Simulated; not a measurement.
The lutetium ion Lu4+, configuration [Kr] 4d10 4f13 5s1.5 5p6 6p0.5 (fractional occupations, a model configuration). All-electron calculation, scalar-relativistic Kohn-Sham, PBE, spin-unpolarised, spherical densities, point nucleus. Program: a radial shooting solver on a logarithmic mesh with Libxc functionals.

Radial electron density D(r) = 4 pi r^2 rho(r):

```
   r/bohr * D(r) (the largest magnitude, 128, reaches the edge; | marks zero)
 0.001749 |     *
 0.002371 |         *
 0.003213 |              *
 0.004319 |                    *
 0.005854 |                           *
 0.007934 |                                   *
  0.01067 |                                       *
  0.01446 |                                        *
  0.01959 |                                      *
  0.02655 |                                    *
   0.0357 |                                         *
  0.04838 |                                                   *
  0.06557 |                                                      *
  0.08816 |                                             *
   0.1195 |                                          *
   0.1619 |                                                 *
   0.2195 |                                       *
    0.295 |                        *
   0.3999 |                           *
   0.5419 |                         *
   0.7286 |             *
   0.9875 |      *
    1.338 |   *
    1.814 |*
    2.438 *
    3.305 *
    4.479 *
    6.022 *
```

D(r) has 4 maxima, at r = 0.0131, 0.0596, 0.166, 0.447 bohr, and minima at 0.0253, 0.108, 0.315 bohr, inside which lie 1.92, 11.07, 29.70 electrons.

The calculation behind this took 0.16 s of wall time on one thread (processor not recorded).
